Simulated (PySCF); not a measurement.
## A computed series MI2

Computed with PySCF 2.14.0, PBE0, def2-SVP on the ligands, density fitting, scalar-relativistic core potentials, no spin-orbit coupling, vacuum. Each member is relaxed from one template within its symmetry. Distances are means of the shortest metal–ligand contacts, charges and spins Mulliken's; removal energies are rigid, with the ligand's formal charge and no counterpoise, so too large; for an anion taken off a cation in vacuum most of it is the attraction of opposite charges, and multiply charged cations can part far more cheaply with an electron moved from ligand to metal. lcecp potentials hold a fixed number of 4f electrons in the core, out of states, spins and gaps.

Order these by the M–I distance, lowest first.
A. Nd, lcecp-0-SVP with ECP50
B. Dy, lcecp-0-SVP with ECP56
C. Eu, lcecp-0-SVP with ECP53
D. Hg, def2-SVP with ECP60
E. Ra, CRENBL with ECP78

D (2.608), B (2.977), C (3.015), A (3.051), E (3.232).

What else do they give?


```tsv
metal	basis on the metal	point group	M–I (Å)	charge on M (e)	dipole (D)	removal of one I (eV)	strongest infrared band, degenerate modes summed (cm⁻¹)	unstable modes (below −25 cm⁻¹)
Nd	lcecp-0-SVP with ECP50	C2v	3.051	0.83	5.13	6.39	176	0
Eu	lcecp-0-SVP with ECP53	C2v, nearly D∞h	3.015	0.82	0.47	6.55	179	0
Dy	lcecp-0-SVP with ECP56	D∞h	2.977	0.79	0.03	6.67	178	0
Hg	def2-SVP with ECP60	D∞h	2.608	0.40	0.00	8.43	229	0
Ra	CRENBL with ECP78	C2v	3.232	1.13	7.76	6.04	145	0
```

From Nd to Dy the M–I distance shrinks by 0.07 Å, the lanthanide contraction, and the energy to remove one I rises by 0.28 eV.

One start shape was tried for each, so a minimum needn't be the lowest isomer. Oxidation states forced by the potential, rare, strongly oxidising or of another configuration in reality: NdI2, DyI2.

Run times: 20 timed runs behind this (inputs of 3 atoms) took 0.3 to 54 s of wall time each (median 11 s), on 2 threads of various Arm Neoverse and Intel Xeon processors. The hosts were shared with other jobs.
